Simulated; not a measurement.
All-electron atom: neutral hassium in [Rn] 5f14 6d7 7s1 (not the ground configuration).

Calculated with a radial shooting solver on a logarithmic mesh with Libxc functionals: scalar-relativistic Kohn-Sham, r2SCAN, spin-polarised, spherical densities, finite nucleus; open shells are filled with parallel spins first (spin-orbit coupling, left out, can overturn this in heavy ions); meta-GGA in the generalised Kohn-Sham scheme; Fermi nuclear charge, rms radius 5.97 fm (estimated from 0.836 A^(1/3) + 0.57 fm).

Energy parts (hartree):
part                        energy
total                  -42530.5128
kinetic                 54628.0771
electron-nucleus      -111866.7791
Hartree                 15344.4324
exchange-correlation     -636.2433

Orbitals (lengths in bohr, moments of r in powers of bohr; <r^-3> diverges for s and p1/2; r(max) is where P^2 peaks):
| orbital | occ. | eigenvalue (hartree) | <r^-3> | r(max) | <r> |
|---|---|---|---|---|---|
| 1s up | 1 | -6405.393 | - | 0.005801 | 0.01051 |
| 1s down | 1 | -6405.393 | - | 0.005801 | 0.01051 |
| 2s up | 1 | -1282.336 | - | 0.03681 | 0.04407 |
| 2s down | 1 | -1282.332 | - | 0.03681 | 0.04407 |
| 2p up | 3 | -987.8801 | 97510 | 0.03346 | 0.04358 |
| 2p down | 3 | -987.8763 | 97510 | 0.03346 | 0.04358 |
| 3s up | 1 | -340.5987 | - | 0.1059 | 0.1146 |
| 3s down | 1 | -340.5980 | - | 0.1059 | 0.1146 |
| 3p up | 3 | -261.3950 | 25300 | 0.1132 | 0.1231 |
| 3p down | 3 | -261.3942 | 25300 | 0.1132 | 0.1231 |
| 3d up | 5 | -209.3371 | 2336 | 0.09364 | 0.1133 |
| 3d down | 5 | -209.3347 | 2336 | 0.09364 | 0.1133 |
| 4s up | 1 | -95.35798 | - | 0.2348 | 0.2448 |
| 4s down | 1 | -95.35498 | - | 0.2348 | 0.2448 |
| 4p up | 3 | -69.63424 | 7230 | 0.2595 | 0.2716 |
| 4p down | 3 | -69.63201 | 7229 | 0.2595 | 0.2716 |
| 4d up | 5 | -49.71316 | 626.9 | 0.2621 | 0.2806 |
| 4d down | 5 | -49.71014 | 626.8 | 0.2621 | 0.2806 |
| 4f up | 7 | -30.67899 | 146.3 | 0.2222 | 0.2680 |
| 4f down | 7 | -30.67589 | 146.3 | 0.2223 | 0.2679 |
| 5s up | 1 | -23.62734 | - | 0.4718 | 0.4891 |
| 5s down | 1 | -23.61875 | - | 0.4718 | 0.4892 |
| 5p up | 3 | -15.23408 | 1970 | 0.5351 | 0.5609 |
| 5p down | 3 | -15.22706 | 1969 | 0.5352 | 0.5609 |
| 5d up | 5 | -8.10975 | 149.2 | 0.5902 | 0.6371 |
| 5d down | 5 | -8.10354 | 149.2 | 0.5903 | 0.6370 |
| 5f up | 7 | -1.55286 | 23.34 | 0.6685 | 0.8034 |
| 5f down | 7 | -1.53970 | 23.48 | 0.6683 | 0.7994 |
| 6s up | 1 | -3.85946 | - | 0.9564 | 1.032 |
| 6s down | 1 | -3.83460 | - | 0.9548 | 1.027 |
| 6p up | 3 | -1.75195 | 342.3 | 1.166 | 1.309 |
| 6p down | 3 | -1.69159 | 354.8 | 1.159 | 1.291 |
| 6d up | 5 | -0.20130 | 11.64 | 1.613 | 2.105 |
| 6d down | 2 | -0.10390 | 11.63 | 1.585 | 2.195 |
| 7s up | 1 | -0.31250 | - | 2.357 | 2.747 |
| 7s down | 0 | -0.20462 | - | 2.425 | 2.960 |

The highest occupied level is 6d down at -2.827 eV. The configuration is held as typed, so some empty levels lie below it. The density falls to 0.001 e/bohr^3 at r = 4.56 bohr. The electron density at the nucleus is 2.819e+07 e/bohr^3 (large components only). Spin moment in Bohr magnetons: 4. Summed over all electrons, <r^2> = 81.30 bohr^2, which gives a Langevin (diamagnetic) susceptibility term of -64.4 x 10^-6 cm^3/mol.

Timing: the run behind this took 0.43 s on one thread (processor not recorded).
